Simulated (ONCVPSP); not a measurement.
**actinium, ONCV: configuration errors across variants**

ONCVPSP 4.0.1 input, shortened (lines: element, Z, core and valence counts, functional; n l f; lmax; l rc ep ncon nbas qcut; lloc lpopt rc5 dvloc0; l nproj debl; icmod fcfact rcfact), revPBE, fully relativistic:

```
  Ac 89.00   13    4  -102130      upf
    1    0    2.00
    2    0    2.00
    2    1    6.00
    3    0    2.00
    3    1    6.00
    3    2   10.00
    4    0    2.00
    4    1    6.00
    4    2   10.00
    4    3   14.00
    5    0    2.00
    5    1    6.00
    5    2   10.00
    6    0    2.00
    6    1    6.00
    6    2    1.00
    7    0    2.00
    3
    0    2.95    0.00    5    9    3.80
    1    2.10    0.00    3    6    4.00
    2    3.05    0.00    5   10    3.60
    3    2.10    0.04    3    7    5.50
    3    5    2.10    0.00
    0    3    1.00
    1    2    1.20
    2    1    1.10
    3    0    3.10
    3    4.75    1.75
```

Open shells are filled in proportion to 2j + 1.

All-electron excitation energies from the reference (eV): (1) 6s2 6p6 6d1 7s1 6.194; (2) 6s2 6p6 6d1 7s0 17.311; (3) 6s2 6p6 6d1.5 7s1.5 0.858.

A true bound ghost makes a file unfit for plane-wave use even where its test errors are small: the radial tests pick states by their node count and pass the ghost by.

Errors AE − PS in meV (a dash: test not solved or not reliable):

| change | (1) | (2) | (3) | bound ghosts | GHOST(+) flags above zero |
| --- | --- | --- | --- | --- | --- |
| base | -10 | -95 | -4.3 | none | s, p3/2, p1/2 |
| all radii but the core radius scaled by about 0.78 (s 2.32, p 1.64, d 2.40, f 1.64 bohr) | -9.2 | -87 | -3.8 | p1/2 | s, p3/2 |
| all radii but the core radius scaled by about 0.86 (s 2.54, p 1.80, d 2.62, f 1.80 bohr) | -9.7 | -91 | -4.1 | p3/2 | s, p1/2 |
| all radii but the core radius scaled by about 1.08 (s 3.20, p 2.28, d 3.30, f 2.28 bohr) | -11 | -97 | -4.4 | none | s, p3/2, d5/2, p1/2, d3/2 |
| all radii but the core radius scaled by about 1.14 (s 3.36, p 2.40, d 3.48, f 2.40 bohr) | -11 | -98 | -4.4 | p1/2 | s, p3/2, d5/2, d3/2 |
| all radii but the core radius scaled by about 1.23 (s 3.62, p 2.58, d 3.74, f 2.58 bohr) | -11 | -100 | -4.3 | p3/2, p1/2 | s, d5/2, d3/2 |
| all radii but the core radius scaled by about 1.33 (s 3.92, p 2.80, d 4.06, f 2.80 bohr) | -11 | -104 | -4.1 | p3/2, p1/2 | s, d5/2, d3/2 |

Task: Give the same row for: all radii but the core radius scaled by about 0.92 (s 2.70, p 1.92, d 2.80, f 1.92 bohr).

Result: -10.0, -93, -4.1; bound ghosts: none; GHOST(+) flags above zero: s, p3/2, p1/2.

Run times: 8 timed runs behind this took 5.4 to 6.7 s of wall time each (median 5.8 s), on one thread (processor not recorded).
